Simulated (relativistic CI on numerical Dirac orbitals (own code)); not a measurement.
Hs LXXXV: q coefficients and field-shift factors

Calculated at this level of theory: Dirac-Coulomb-Breit CI, separate exchange-only KLI orbitals for each configuration, derivatives by finite differences, unscaled Slater integrals, QED left out (own radial code, finite nucleus).

Configurations in the expansion (outside the closed core [Ne]): 3s2 3p6 3d6, 3s2 3p5 3d7, 3s2 3p4 3d8, 3s 3p6 3d7, 3p6 3d8, 3s 3p5 3d8, 3s2 3p6 3d5 4s, 3s2 3p6 3d5 4p. Levels of other configurations are missing.

With x = (α/α₀)² − 1 an excitation energy changes as ω = ω₀ + qx; K = 2q/ω₀ is the relative enhancement. Terms are leading LS components, so labels can repeat. The field-shift factor is F = δν/δ⟨r²⟩ for the transition from the lowest level.

Lowest level 3s2 3p6 3d6 3F_4.

```tsv
Level	ω₀ (cm⁻¹)	q (cm⁻¹)	K	F (GHz/fm²)
3s2 3p6 3d6 3P_2	121931	27920	0.458	0.475
3s2 3p6 3d6 3P_0	408364	73780	0.361	24.1
3s2 3p6 3d6 5D_4	3259177	3.495e+06	2.14	710
3s2 3p6 3d6 5D_3	3269100	3.52e+06	2.15	710
3s2 3p6 3d6 3H_6	3331273	3.435e+06	2.06	711
3s2 3p6 3d6 5D_1	3343367	3.537e+06	2.12	715
3s2 3p6 3d6 3G_5	3345916	3.462e+06	2.07	711
3s2 3p6 3d6 3F_2	3465868	3.509e+06	2.02	710
3s2 3p6 3d6 3D_3	3481918	3.497e+06	2.01	715
3s2 3p6 3d6 3P_0	3593329	3.507e+06	1.95	717
3s2 3p6 3d6 1G_4	3672887	3.502e+06	1.91	727
3s2 3p6 3d6 3F_3	3702798	3.519e+06	1.9	727
3s2 3p6 3d6 3P_1	3711000	3.554e+06	1.92	727
```

At this charge energies of transitions that change n are usually good to better than 1 %, and those within a shell (Δn = 0) to a few per cent.
